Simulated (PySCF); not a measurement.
**Partial charges of chlorodimethylsilane**

Compound: chlorodimethylsilane, C₂H₇ClSi.
Cartesian coordinates in Å at the GFN2-xTB level; atoms count from 1:
```xyz
11
C2H7ClSi angstrom
C     -1.5207   -0.1084    0.4926
Si     0.0434    0.6824   -0.2399
C      1.4322   -0.6040   -0.3966
Cl     0.6668    2.1608    1.0069
H     -1.9026   -0.8942   -0.1518
H     -2.3116    0.6252    0.6196
H     -1.3250   -0.5481    1.4675
H     -0.2429    1.3018   -1.5370
H      2.3427   -0.1561   -0.7848
H      1.6736   -1.0482    0.5661
H      1.1497   -1.4085   -1.0685
```

Density: PBE0/pcSseg-1 (PySCF); schemes: Mulliken, IAO, Hirshfeld and ESP-fitted. Geometry: GFN2-xTB; no solvent, vibrations or thermal averaging.

Problem. What partial charge does each atom carry?

Solution. In e; atoms taken as equivalent share a row and are averaged (×n: the atom named and its like, n in all):

```
   atom             environment  Mulliken     IAO  Hirshfeld  ESP-fitted
  C1/C3        Si-methyl carbon    -0.624  -0.730     -0.216      -0.643
    Si2  chlorine-bound silicon    +0.797  +0.960     +0.384      +0.699
    Cl4  silicon-bound chlorine    -0.341  -0.329     -0.140      -0.256
H5 (×6)         methyl hydrogen    +0.144  +0.161     +0.045      +0.163
     H8           Si–H hydrogen    -0.073  -0.136     -0.081      -0.136
```

Mean size of the charges over all atoms: IAO 0.350 e, ESP-fitted 0.305 e, Mulliken 0.302 e, Hirshfeld 0.119 e. Each set sums to the total charge, 0, to within 0.001 e. The Hirshfeld scheme weights the molecular density at each point by an atom's share of the summed free-atom densities.

Lowest charge. All schemes agree: Mulliken C1/C3 (-0.624); IAO C1/C3 (-0.730); Hirshfeld C1/C3 (-0.216); ESP-fitted C1/C3 (-0.643).

Highest charge. All schemes agree: Mulliken Si2 (+0.797); IAO Si2 (+0.960); Hirshfeld Si2 (+0.384); ESP-fitted Si2 (+0.699).

Problem. How closely do the schemes follow one another over all atoms?

Solution. Correlation coefficient and root-mean-square difference: Mulliken with IAO 1.00, 0.071 e; IAO with ESP-fitted 0.99, 0.090 e; Mulliken with ESP-fitted 0.99, 0.047 e; IAO with Hirshfeld 0.99, 0.298 e; Mulliken with Hirshfeld 0.98, 0.234 e; Hirshfeld with ESP-fitted 0.97, 0.227 e.

Problem. Sum the charges by element, for elements with more than one atom.

Solution. 
| element | atoms | Mulliken | IAO | Hirshfeld | ESP-fitted |
| --- | --- | --- | --- | --- | --- |
| C | 2 | -1.248 | -1.459 | -0.431 | -1.287 |
| H | 7 | +0.792 | +0.828 | +0.187 | +0.844 |

Timing: the PBE0/pcSseg-1 NMR shielding run behind this (11 atoms in its input) took 8.2 s on one thread (processor not recorded).
